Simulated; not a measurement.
Input (CCSDT(Q)/cc-pVDZ):

Input:
```yaml
crystal:
  periodic: [false, false, false]
  atoms:
    - {symbol: O, position_ang: [-1.45488107, 0.73506296, 0.96056643]}
    - {symbol: C, position_ang: [-0.90063188, -0.36100084, 0.25706009]}
    - {symbol: C, position_ang: [0.56899670, -0.06946278, 0.05925359]}
    - {symbol: F, position_ang: [1.17952960, -1.19079859, -0.43533862]}
    - {symbol: F, position_ang: [0.74347800, 0.92593118, -0.85597345]}
    - {symbol: H, position_ang: [-2.41319725, 0.65488282, 0.96651101]}
    - {symbol: H, position_ang: [-1.35439585, -0.49931498, -0.73005611]}
    - {symbol: H, position_ang: [-0.98526399, -1.29595274, 0.82226052]}
    - {symbol: H, position_ang: [1.07464827, 0.22646949, 0.98067979]}
basis:
  gaussian:
    orbitals: cc-pVDZ
magnetization: {spin_polarized: false}
correlation: {method: ccsdt_q, electrons: outside_noble_gas}
```

Output:

```
Functional definition: HF
integrals: 0.13 GiB planned
1689 factors; integrals over basis functions are off by at most 1.6e-7 eV
mean field: 0.41 GiB planned
mean field evaluation 1: about -9570.0950 eV, gradient 3.9e1 eV
mean field evaluation 2: about -9570.2812 eV, gradient 3.9e1 eV
mean field evaluation 4: about -9573.2899 eV, gradient 3.4e0 eV
mean field evaluation 8: about -9573.3309 eV, gradient 1.8e-1 eV
mean field evaluation 16: about -9572.4007 eV, gradient 2.1e1 eV
mean field -9573.33102755 eV, -351.8134262257 hartree, gradient 3.0e-6 eV, S^2 0.000000; 0 other end points of the search recorded, 0 dependent functions left out
5 core orbitals not correlated
reference -9573.33102755 eV, -351.8134262257 hartree; 16, 16 occupied and 69, 69 virtual orbitals, 1689 factors
second order -22.61886660 eV of doubles, -0.00000000 eV of singles
coupled cluster: 14.40 GiB planned
cycle   1  -22.90406902 eV  change   -2.9e-1 eV  update   1.1e-1
cycle   2  -23.66799294 eV  change   -7.6e-1 eV  update   4.9e-2
cycle   3  -24.08320792 eV  change   -4.2e-1 eV  update   2.0e-2
cycle   4  -24.04853350 eV  change    3.5e-2 eV  update   5.6e-3
cycle   5  -24.03273383 eV  change    1.6e-2 eV  update   2.9e-3
cycle   6  -24.03571801 eV  change   -3.0e-3 eV  update   9.3e-4
cycle   7  -24.03701133 eV  change   -1.3e-3 eV  update   3.7e-4
cycle   8  -24.03694186 eV  change    6.9e-5 eV  update   1.7e-4
cycle   9  -24.03675122 eV  change    1.9e-4 eV  update   5.8e-5
cycle  10  -24.03679710 eV  change   -4.6e-5 eV  update   2.5e-5
cycle  11  -24.03673309 eV  change    6.4e-5 eV  update   1.0e-5
cycle  12  -24.03672692 eV  change    6.2e-6 eV  update   4.7e-6
cycle  13  -24.03672838 eV  change   -1.5e-6 eV  update   1.6e-6
perturbative correction -0.04942956 eV, -0.0018165028 hartree
Total energy: -9597.41718549 eV, -352.6985762037 hartree
```
